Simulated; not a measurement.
Input (B3LYP-D3(BJ)/def2-TZVP):

Input:
```yaml
crystal:
  periodic: [false, false, false]
  atoms:
    - {symbol: Bi, position_ang: [-0.00000000, -0.00000000, -0.19967426]}
    - {symbol: F, position_ang: [0.00000000, 0.00000000, 1.84144041]}
basis:
  gaussian:
    orbitals: def2-TZVP
hamiltonian:
  xc: b3lyp
  dispersion: d3bj
magnetization: {spin_polarized: true, initial_magnetization: 2}
phonons: {temperatures: {t_min: 298.15, t_max: 298.15, t_step: 100}}
```

Output:

```
Functional definition: B3LYP
integrals: 0.02 GiB planned
561 factors; their error is unknown
mean field: 0.24 GiB planned
mean field evaluation 1: about -8557.9227 eV, gradient 2.9e1 eV
mean field evaluation 2: about -8511.2900 eV, gradient 1.1e2 eV
mean field evaluation 4: about -8560.6671 eV, gradient 3.0e0 eV
mean field evaluation 8: about -8560.6953 eV, gradient 1.2e-1 eV
mean field evaluation 16: about -8560.7639 eV, gradient 1.5e-5 eV
mean field -8560.76387426 eV, -314.6022696848 hartree, gradient 9.7e-6 eV, S^2 2.002147; 0 other end points of the search recorded, 0 dependent functions left out
the calculation of the forces begins
reference -8560.76404767 eV, -314.6022760575 hartree; 17, 15 occupied and 64, 66 virtual orbitals, 561 factors
these checks for a lower state are left out or cut short: stability, starts, cluster_reference, orbital_swaps, neighbouring_geometries, increment
integrals: 0.02 GiB planned
561 factors; their error is unknown
mean field: 0.24 GiB planned
mean field -8560.76387426 eV, -314.6022696847 hartree, gradient 4.7e-7 eV, S^2 2.002147; 0 other end points of the search recorded, 0 dependent functions left out
the calculation of the forces begins
reference -8560.76404767 eV, -314.6022760574 hartree; 17, 15 occupied and 64, 66 virtual orbitals, 561 factors
these checks for a lower state are left out or cut short: stability, starts, cluster_reference, orbital_swaps, neighbouring_geometries, increment
integrals: 0.02 GiB planned
561 factors; their error is unknown
mean field: 0.24 GiB planned
mean field evaluation 32: about -8560.7639 eV, gradient 4.7e-7 eV
mean field -8560.76387426 eV, -314.6022696847 hartree, gradient 4.7e-7 eV, S^2 2.002147; 0 other end points of the search recorded, 0 dependent functions left out
the calculation of the forces begins
reference -8560.76404767 eV, -314.6022760574 hartree; 17, 15 occupied and 64, 66 virtual orbitals, 561 factors
these checks for a lower state are left out or cut short: stability, starts, cluster_reference, orbital_swaps, neighbouring_geometries, increment
integrals: 0.02 GiB planned
561 factors; their error is unknown
mean field: 0.24 GiB planned
mean field -8560.76387426 eV, -314.6022696847 hartree, gradient 4.7e-7 eV, S^2 2.002147; 0 other end points of the search recorded, 0 dependent functions left out
the calculation of the forces begins
reference -8560.76404767 eV, -314.6022760574 hartree; 17, 15 occupied and 64, 66 virtual orbitals, 561 factors
these checks for a lower state are left out or cut short: stability, starts, cluster_reference, orbital_swaps, neighbouring_geometries, increment
integrals: 0.02 GiB planned
561 factors; their error is unknown
mean field: 0.24 GiB planned
mean field -8560.76387426 eV, -314.6022696847 hartree, gradient 4.7e-7 eV, S^2 2.002147; 0 other end points of the search recorded, 0 dependent functions left out
the calculation of the forces begins
reference -8560.76404767 eV, -314.6022760574 hartree; 17, 15 occupied and 64, 66 virtual orbitals, 561 factors
these checks for a lower state are left out or cut short: stability, starts, cluster_reference, orbital_swaps, neighbouring_geometries, increment
integrals: 0.02 GiB planned
561 factors; their error is unknown
mean field: 0.24 GiB planned
mean field -8560.76381831 eV, -314.6022676288 hartree, gradient 2.0e-6 eV, S^2 2.002146; 0 other end points of the search recorded, 0 dependent functions left out
the calculation of the forces begins
reference -8560.76399175 eV, -314.6022740026 hartree; 17, 15 occupied and 64, 66 virtual orbitals, 561 factors
these checks for a lower state are left out or cut short: stability, starts, cluster_reference, orbital_swaps, neighbouring_geometries, increment
integrals: 0.02 GiB planned
561 factors; their error is unknown
mean field: 0.24 GiB planned
mean field -8560.76381326 eV, -314.6022674431 hartree, gradient 2.0e-6 eV, S^2 2.002148; 0 other end points of the search recorded, 0 dependent functions left out
the calculation of the forces begins
reference -8560.76398664 eV, -314.6022738146 hartree; 17, 15 occupied and 64, 66 virtual orbitals, 561 factors
these checks for a lower state are left out or cut short: stability, starts, cluster_reference, orbital_swaps, neighbouring_geometries, increment
integrals: 0.02 GiB planned
561 factors; their error is unknown
mean field: 0.24 GiB planned
mean field evaluation 64: about -8560.7639 eV, gradient 4.7e-2 eV
mean field -8560.76387426 eV, -314.6022696847 hartree, gradient 4.7e-7 eV, S^2 2.002147; 0 other end points of the search recorded, 0 dependent functions left out
the calculation of the forces begins
reference -8560.76404767 eV, -314.6022760574 hartree; 17, 15 occupied and 64, 66 virtual orbitals, 561 factors
these checks for a lower state are left out or cut short: stability, starts, cluster_reference, orbital_swaps, neighbouring_geometries, increment
integrals: 0.02 GiB planned
561 factors; their error is unknown
mean field: 0.24 GiB planned
mean field -8560.76387426 eV, -314.6022696847 hartree, gradient 4.7e-7 eV, S^2 2.002147; 0 other end points of the search recorded, 0 dependent functions left out
the calculation of the forces begins
reference -8560.76404767 eV, -314.6022760574 hartree; 17, 15 occupied and 64, 66 virtual orbitals, 561 factors
these checks for a lower state are left out or cut short: stability, starts, cluster_reference, orbital_swaps, neighbouring_geometries, increment
integrals: 0.02 GiB planned
561 factors; their error is unknown
mean field: 0.24 GiB planned
mean field -8560.76387426 eV, -314.6022696847 hartree, gradient 4.7e-7 eV, S^2 2.002147; 0 other end points of the search recorded, 0 dependent functions left out
the calculation of the forces begins
reference -8560.76404767 eV, -314.6022760574 hartree; 17, 15 occupied and 64, 66 virtual orbitals, 561 factors
these checks for a lower state are left out or cut short: stability, starts, cluster_reference, orbital_swaps, neighbouring_geometries, increment
integrals: 0.02 GiB planned
561 factors; their error is unknown
mean field: 0.24 GiB planned
mean field -8560.76387426 eV, -314.6022696847 hartree, gradient 4.7e-7 eV, S^2 2.002147; 0 other end points of the search recorded, 0 dependent functions left out
the calculation of the forces begins
reference -8560.76404767 eV, -314.6022760574 hartree; 17, 15 occupied and 64, 66 virtual orbitals, 561 factors
these checks for a lower state are left out or cut short: stability, starts, cluster_reference, orbital_swaps, neighbouring_geometries, increment
integrals: 0.02 GiB planned
561 factors; their error is unknown
mean field: 0.24 GiB planned
mean field evaluation 96: about -8560.7638 eV, gradient 2.0e-6 eV
mean field -8560.76381326 eV, -314.6022674431 hartree, gradient 2.0e-6 eV, S^2 2.002148; 0 other end points of the search recorded, 0 dependent functions left out
the calculation of the forces begins
reference -8560.76398664 eV, -314.6022738146 hartree; 17, 15 occupied and 64, 66 virtual orbitals, 561 factors
these checks for a lower state are left out or cut short: stability, starts, cluster_reference, orbital_swaps, neighbouring_geometries, increment
integrals: 0.02 GiB planned
561 factors; their error is unknown
mean field: 0.24 GiB planned
mean field -8560.76381831 eV, -314.6022676288 hartree, gradient 2.0e-6 eV, S^2 2.002146; 0 other end points of the search recorded, 0 dependent functions left out
the calculation of the forces begins
reference -8560.76399175 eV, -314.6022740026 hartree; 17, 15 occupied and 64, 66 virtual orbitals, 561 factors
Total energy: -8560.79519512 eV, -314.6034207054 hartree
Atom 0 at    -0.000000    -0.000000    -0.199674 Å, force    -0.000000    -0.000000     0.002292 eV/Å
Atom 1 at     0.000000     0.000000     1.841440 Å, force     0.000000     0.000000    -0.002292 eV/Å
Dipole moment:    -0.000000     0.000000    -0.686466 e Å
Vibrations: 540.58 cm⁻¹, zero-point energy 0.033512 eV
```
